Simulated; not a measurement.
Pr V, 55 electrons, occupied as [Xe] 4f1. Calculated with a radial shooting solver on a logarithmic mesh with Libxc functionals: scalar-relativistic Kohn-Sham, exchange-only B88, spin-polarised, spherical densities, finite nucleus; open shells are filled with parallel spins first (spin-orbit coupling, left out, can overturn this in heavy ions); Fermi nuclear charge, rms radius 4.8919 fm.

Radial electron density D(r) = 4 pi r^2 rho(r):

r (bohr)  D(r) (e/bohr)    spin D(r)
0.002236          10.95   0.00000414
0.002935          16.47   0.00000617
0.003883          24.40   0.00000902
0.005138          34.87    0.0000126
0.006744          47.13    0.0000165
0.008923          60.51    0.0000201
0.01171           71.59    0.0000219
0.0155            77.55    0.0000201
0.02034           76.17    0.0000135
0.02691           70.38  -0.00000268
0.03533           69.08   -0.0000509
0.04674           80.09    -0.000225
0.06135           97.14    -0.000707
0.08118           101.3     -0.00155
0.1066            85.76     -0.00107
0.141             75.48      0.00890
0.1865            86.34       0.0519
0.2448            82.30        0.168
0.324             48.58        0.408
0.4252            32.40        0.743
0.5626            38.20         1.03
0.7385            29.56         1.06
0.9771            14.52        0.816
1.283             9.481        0.472
1.697             6.257        0.168
2.228             2.285       0.0299
2.947            0.3525      0.00143
3.869           0.02156   -0.0000328
5.119         0.0003377    -6.40e-07

D(r) has 4 maxima, at r = 0.0168, 0.0743, 0.209, 0.576 bohr, and minima at 0.0324, 0.138, 0.422 bohr, inside which lie 1.96, 11.16, 28.99 electrons.

Timing: the run behind this took 0.21 s (wall time) on one thread (processor not recorded).
